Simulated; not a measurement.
C₄H₁₃GeN⁺, that is GeH2Me(NMeEt) with one electron fewer, relaxed as a doublet with UKS B3LYP-D4/def2-SVP, starting from the B3LYP-D4/def2-SVP geometry of the neutral singlet. Force threshold 0.02 eV/Å.

Start:

```xyz
19

Ge   -0.612   -1.010    0.922
H    -0.938   -2.172   -0.065
H     0.414   -1.517    1.959
C    -2.276   -0.409    1.768
H    -3.036   -0.158    1.013
H    -2.083    0.480    2.388
H    -2.679   -1.208    2.408
N     0.194    0.445    0.107
C    -0.590    1.285   -0.776
C     1.615    0.387   -0.197
C     1.998   -0.375   -1.472
H    -0.146    2.297   -0.835
H    -0.680    0.910   -1.818
H    -1.614    1.407   -0.387
H     1.997    1.425   -0.270
H     2.137   -0.067    0.664
H     3.089   -0.357   -1.628
H     1.683   -1.430   -1.414
H     1.528    0.065   -2.367
```

```
         step  energy (eV)  largest force component (eV/Å)  SCF passes
            1  -62351.3876                           2.842          20
            2  -62351.7414                           0.846          20
            3  -62351.7890                           0.350          21
            4  -62351.7923                           0.371          20
            5  -62351.7991                           0.059          20
            6  -62351.8011                           0.027          19
 7 (rejected)  -62351.7954                           0.433          19
 8 (rejected)  -62351.7960                           0.321          19
            9  -62351.8034                           0.019          19
           10  -62351.8079                           0.124          19
11 (rejected)  -62351.8063                           0.375          19
           12  -62351.8121                           0.070          19
           13  -62351.8166                           0.061          20
           14  -62351.8207                           0.133          19
           15  -62351.8232                           0.178          19
           16  -62351.8262                           0.109          20
           17  -62351.8296                           0.048          18
           18  -62351.8309                           0.165          19
           19  -62351.8326                           0.048          16
           20  -62351.8334                           0.018          21
           21  -62351.8342                           0.031          19
           22  -62351.8345                           0.030          20
           23  -62351.8347                           0.013          15
```

Force components are those of the run's own axes.

End:

```xyz
19

Ge   -0.8566   -1.1902    0.7215
H    -1.6074   -1.8793   -0.4255
H     0.3471   -1.9696    1.2579
C    -1.9757   -0.2981    2.0408
H    -2.7050    0.3631    1.5513
H    -1.3580    0.2770    2.7453
H    -2.5245   -1.0725    2.5992
N     0.0264    0.2887   -0.2442
C    -0.7456    1.2084   -1.0385
C     1.4626    0.4743   -0.1975
C     2.1652   -0.4291   -1.2364
H    -0.7703    2.1934   -0.5292
H    -0.2593    1.3709   -2.0173
H    -1.7749    0.8543   -1.1841
H     1.6984    1.5325   -0.3930
H     1.8152    0.2104    0.8130
H     3.2485   -0.2521   -1.1649
H     1.9746   -1.4945   -1.0398
H     1.8392   -0.1877   -2.2587
```

By distances, no bond broke or formed. The bond that changes most is Ge1–N8, from 1.85 to 1.97 Å (atoms count from 1).

The force fell under the threshold at step 9, but the optimiser went on and released 0.031 eV more. No frequencies were taken in this run, so the end may be a saddle point.

Run time 1.9 min (4 threads of Arm Neoverse V2 on a shared host), peak host memory 0.62 GiB.
